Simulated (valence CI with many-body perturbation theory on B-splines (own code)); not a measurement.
## Lv84+: electric-dipole lines

Computed by relativistic CI+MBPT: four valence electrons over a frozen Dirac-Fock core [Ar] 3d10, a basis of 11 s, 11 p, 9 d, 7 f, 5 g, 2 h, 1 i functions for each j, with the one-electron correlation potential Σ1 (screened to all orders), the two-electron term Σ2, the three-electron term Σ3, Breit, model QED; selected single and double excitations, second order for the rest (own B-spline code, finite nucleus).

No measured spectrum was set against this ion. As an estimate, large intervals hold to a few tenths of a per cent, small ones and those within an open d or f shell to about a per cent. The start configuration was taken from a lighter ion of the sequence.

Lines 1 to 50 of 252 in falling wavelength, among levels below 3232.3 eV, chosen from the strongest by gf and those to the six lowest levels. Wavelengths and rates use the calculated energies. Electric multipoles are in the length gauge, E1 and E2 with the static RPA response of the core. Weak lines are less certain than strong ones. Lines between different terms over intervals too small for the method are left out, as are lines whose strength nearly cancels. The highest levels of a list are the least certain.

Levels are named by their leading jj configuration (3d3/2^4 stands for four electrons in 3d with j = 3/2), which in mixed levels can hold well under half, so a name can repeat and another be missing. Letters in brackets count levels of one name in rising energy.

```
λ vac (nm)                           Upper                           Lower   A (s⁻¹)  S (a.u.) with core polarisation  S without
     6.823          (4s 4p1/2 4d3/2^2) J=3              (4s^2 4d3/2^2) J=2  3.17e+10                         3.48e-02   3.66e-02
     6.407      (4s 4p1/2 4p3/2 4d3/2) J=4          (4s^2 4p3/2 4d3/2) J=3  3.83e+10                         4.47e-02   4.70e-02
     5.942      (4s 4p1/2 4p3/2 4d5/2) J=5          (4s^2 4p3/2 4d5/2) J=4  5.02e+10                         5.72e-02   6.01e-02
     5.835          (4s 4p1/2 4p3/2^2) J=3              (4s^2 4p3/2^2) J=2  5.17e+10                         3.55e-02   3.73e-02
     5.834  (4s 4p1/2 4p3/2 4d5/2) J=4 [c]          (4s^2 4p3/2 4d5/2) J=3  3.97e+10                         3.50e-02   3.67e-02
     5.833          (4s 4p1/2^2 4p3/2) J=2          (4s^2 4p1/2 4p3/2) J=2  4.57e+10                         2.24e-02   2.35e-02
     5.828          (4s 4p1/2^2 4f5/2) J=3          (4s^2 4p1/2 4f5/2) J=2  6.47e+10                         4.42e-02   4.64e-02
     5.781          (4s 4p1/2^2 4d5/2) J=3          (4s^2 4p1/2 4d5/2) J=3  4.50e+10                         3.01e-02   3.15e-02
     5.736  (4s 4p1/2 4p3/2 4d5/2) J=3 [b]          (4s^2 4p3/2 4d5/2) J=2  4.26e+10                         2.78e-02   2.91e-02
     5.707          (4s 4p1/2^2 4d5/2) J=3          (4s^2 4p1/2 4d5/2) J=2  6.10e+10                         3.92e-02   4.11e-02
     5.692  (4s 4p1/2 4p3/2 4d3/2) J=3 [c]          (4s^2 4p3/2 4d3/2) J=3  6.53e+10                         4.16e-02   4.36e-02
     5.691          (4s 4p1/2^2 4f7/2) J=4          (4s^2 4p1/2 4f7/2) J=4  5.05e+10                         4.13e-02   4.33e-02
     5.663          (4s 4p1/2^2 4f7/2) J=4          (4s^2 4p1/2 4f7/2) J=3  8.88e+10                         7.17e-02   7.50e-02
     5.650          (4s 4p1/2^2 4p3/2) J=2          (4s^2 4p1/2 4p3/2) J=1  5.06e+10                         2.25e-02   2.36e-02
     5.596  (4s 4p1/2 4p3/2 4d5/2) J=2 [c]          (4s^2 4p3/2 4d5/2) J=1  6.24e+10                         2.70e-02   2.83e-02
     5.587          (4s 4p1/2^2 4d3/2) J=1          (4s^2 4p1/2 4d3/2) J=2  9.94e+10                         2.57e-02   2.69e-02
     5.587       (4p1/2^2 4p3/2 4d3/2) J=2  (4s 4p1/2 4p3/2 4d3/2) J=2 [b]  5.35e+10                         2.30e-02   2.42e-02
     5.573       (4p1/2^2 4p3/2 4d3/2) J=1  (4s 4p1/2 4p3/2 4d3/2) J=1 [c]  7.76e+10                         1.99e-02   2.09e-02
     5.568          (4s 4p1/2^2 4f5/2) J=2          (4s^2 4p1/2 4f5/2) J=3  1.03e+11                         4.39e-02   4.60e-02
     5.558  (4s 4p1/2 4p3/2 4d5/2) J=2 [b]          (4s^2 4p3/2 4d5/2) J=2  5.43e+10                         2.30e-02   2.42e-02
     5.549       (4p1/2^2 4p3/2 4d3/2) J=3  (4s 4p1/2 4p3/2 4d3/2) J=3 [c]  8.11e+10                         4.79e-02   5.02e-02
     5.493          (4s 4p1/2^2 4f7/2) J=3          (4s^2 4p1/2 4f7/2) J=4  1.03e+11                         5.89e-02   6.17e-02
     5.479          (4s 4p1/2^2 4f5/2) J=3          (4s^2 4p1/2 4f5/2) J=3  6.17e+10                         3.50e-02   3.67e-02
     5.403          (4s 4p1/2^2 4d5/2) J=2          (4s^2 4p1/2 4d5/2) J=3  1.09e+11                         4.25e-02   4.46e-02
     5.390          (4s 4p1/2^2 4d3/2) J=2          (4s^2 4p1/2 4d3/2) J=2  7.37e+10                         2.85e-02   2.99e-02
     5.383  (4s 4p1/2 4p3/2 4d5/2) J=3 [d]          (4s^2 4p3/2 4d5/2) J=3  6.34e+10                         3.41e-02   3.58e-02
     5.342  (4s 4p1/2 4p3/2 4d5/2) J=4 [b]          (4s^2 4p3/2 4d5/2) J=4  4.23e+10                         2.87e-02   3.01e-02
     5.316  (4s 4p1/2 4p3/2 4d5/2) J=2 [d]          (4s^2 4p3/2 4d5/2) J=3  8.29e+10                         3.07e-02   3.22e-02
     5.216          (4s 4p1/2^2 4p3/2) J=1          (4s^2 4p1/2 4p3/2) J=2  1.33e+11                         2.79e-02   2.93e-02
     5.204      (4s 4p1/2 4p3/2^2) J=2 [b]              (4s^2 4p3/2^2) J=2  7.88e+10                         2.74e-02   2.87e-02
     5.182  (4s 4p1/2 4p3/2 4d5/2) J=3 [c]          (4s^2 4p3/2 4d5/2) J=4  8.24e+10                         3.96e-02   4.15e-02
     5.095  (4s 4p1/2 4p3/2 4d5/2) J=4 [c]          (4s^2 4p3/2 4d5/2) J=4  3.09e+10                         1.81e-02   1.90e-02
     5.085  (4s 4p1/2 4p3/2 4d3/2) J=2 [d]          (4s^2 4p3/2 4d3/2) J=3  8.99e+10                         2.92e-02   3.06e-02
     5.075           (4p1/2^2 4p3/2^2) J=2          (4s 4p1/2 4p3/2^2) J=3  1.53e+11                         4.94e-02   5.18e-02
     5.070          (4s 4p1/2^2 4p3/2) J=1          (4s^2 4p1/2 4p3/2) J=1  4.02e+10                         7.75e-03   8.11e-03
     5.004       (4p1/2^2 4p3/2 4d3/2) J=3      (4s 4p1/2 4p3/2 4d3/2) J=4  1.72e+11                         7.44e-02   7.80e-02
     4.934       (4p1/2^2 4p3/2 4d3/2) J=2  (4s 4p1/2 4p3/2 4d3/2) J=3 [a]  1.15e+11                         3.42e-02   3.58e-02
     4.304          (4s 4p1/2^2 4d3/2) J=1          (4s 4p1/2^2 4p3/2) J=1  7.90e+10                         9.33e-03   9.70e-03
     4.186          (4s 4p1/2^2 4d3/2) J=2          (4s 4p1/2^2 4p3/2) J=1  1.71e+10                         3.10e-03   3.24e-03
     4.081          (4s^2 4p1/2 4d3/2) J=2          (4s^2 4p1/2 4p3/2) J=2  7.40e+10                         1.24e-02   1.29e-02
     3.990          (4s^2 4p1/2 4d3/2) J=2          (4s^2 4p1/2 4p3/2) J=1  4.81e+09                         7.54e-04   7.80e-04
     3.959          (4s 4p1/2^2 4d3/2) J=1          (4s 4p1/2^2 4p3/2) J=2  2.30e+10                         2.11e-03   2.20e-03
     3.859          (4s 4p1/2^2 4d3/2) J=2          (4s 4p1/2^2 4p3/2) J=2  8.40e+10                         1.19e-02   1.24e-02
     3.568          (4s^2 4p1/2 4d3/2) J=1          (4s^2 4p1/2 4p3/2) J=1  5.66e+10                         3.80e-03   3.94e-03
     3.167          (4s 4p1/2^2 4f7/2) J=3          (4s 4p1/2^2 4d5/2) J=2  7.80e+11                         8.56e-02   8.84e-02
     3.137          (4s^2 4p1/2 4f7/2) J=4          (4s^2 4p1/2 4d5/2) J=3  7.92e+11                         1.09e-01   1.12e-01
     3.123          (4s^2 4p1/2 4f7/2) J=3          (4s^2 4p1/2 4d5/2) J=2  9.15e+11                         9.63e-02   9.96e-02
     3.110          (4s 4p1/2^2 4f7/2) J=4          (4s 4p1/2^2 4d5/2) J=3  7.23e+11                         9.65e-02   9.96e-02
     2.824          (4s 4p1/2^2 4d5/2) J=3          (4s^2 4p1/2 4d3/2) J=2  8.38e+08                         6.52e-05   6.74e-05
     2.730          (4s 4p1/2^2 4d5/2) J=2          (4s^2 4p1/2 4d3/2) J=2  1.90e+09                         9.54e-05   9.99e-05
```

Timing: the calculation behind this took 10 min (wall time) on one thread of AMD EPYC 7571. The host was shared, so the time is rough.
